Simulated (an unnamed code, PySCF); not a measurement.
This PySCF input computes a CCSD(T)/cc-pVDZ energy:

```python
from pyscf import gto, scf, mp, cc as ccmod

mol = gto.M(
    atom='''
    B     0.03154051    0.00000000   -0.86289106
    N    -0.04724772    0.00000000    0.41798935
    H     0.17303150    0.00000000    1.38852984
    ''',
    basis='cc-pvdz',
    charge=-1,
    spin=0,
    verbose=4,
)

mf = scf.RHF(mol)
mf.conv_tol = 1e-10
mf.max_cycle = 100
mf.kernel()
mp2 = mp.MP2(mf, frozen=2).run()
cc = ccmod.CCSD(mf, frozen=2)
cc.max_cycle = 100
cc.kernel()
et = cc.ccsd_t()
print(f'E(CCSD(T)) = {cc.e_tot + et:.9f}')
```

Problem. Write the same calculation for the unnamed code and say what it gives.

Solution. 
Unnamed-code input:
```yaml
crystal:
  periodic: [false, false, false]
  atoms:
    - {symbol: B, position_ang: [0.03154051, 0.00000000, -0.86289106]}
    - {symbol: N, position_ang: [-0.04724772, 0.00000000, 0.41798935]}
    - {symbol: H, position_ang: [0.17303150, 0.00000000, 1.38852984]}
basis:
  gaussian:
    orbitals: cc-pVDZ
total_charge: -1
magnetization: {spin_polarized: false}
correlation: {method: ccsd_t, electrons: outside_noble_gas}
```
It gives -79.92933 Eh, and PySCF -79.92933 Eh, a difference of 0.00 mEh, from the treatment of integrals.
